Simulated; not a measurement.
Reactions of C$_{3}$H$_{8}$FN, SMILES `CCNCF`.

Isolated molecules relaxed with PBE0-D4/def2-TZVP; ΔE leaves out vibrations. CCSD(T)/CBS is the MP2 limit (def2-TZVPP, def2-QZVPP) plus CCSD(T) − MP2 in def2-TZVPP, frozen cores. This one scheme is used for every species. For As, Ge outer-core shells are correlated without core-valence functions, which leaves a few kJ/mol of doubt a bond. Scalar relativity is left out up to krypton. Each species was taken in one conformer, which may not be the lowest.

```
                                                      reaction  CCSD/CBS(def2) (kJ/mol)  CCSD(T)/CBS(def2) (kJ/mol)
                                 `CCNCF` + H₂S → `CCS` + `NCF`                      -16                         -16
                           `CCNCF` + `C#CC` → `CC#CCF` + `CCN`                        5                           6
          `CCNCF` + `[SiH3]C[AsH2]` → `C[AsH]C[SiH3]` + `CNCF`                      -10                         -10
                           `CCNCF` + `NBCl` → `CNBCl` + `CNCF`                       35                          35
`CCNCF` + `[OH][Al]([Cl])[Cl]` → `CC[O][Al]([Cl])[Cl]` + `NCF`                       19                          20
        `CCNCF` + `[AlH2][GeH3]` → `F[CH2][AlH][GeH3]` + `CCN`                       -1                          -1
                         `CCNCF` + H₂ → ethylmethylamine + H–F                      -74                         -71
```

Largest T1 diagnostic: 0.012, for `F[CH2][AlH][GeH3]`.

Wall-clock times of runs on species here (2 to 13 atoms): CCSD(T)/def2-QZVPP single point (3 runs), 0.15 to 8 s each on 2 threads; PBE0-D4/def2-TZVP vibrational analysis (18 runs), 0.15 s to 4.5 min each on 2 to 4 threads. They ran on various AMD EPYC, Arm Neoverse and Intel Xeon processors (where recorded). Some hosts were shared, so the times are rough. The program was a development build.
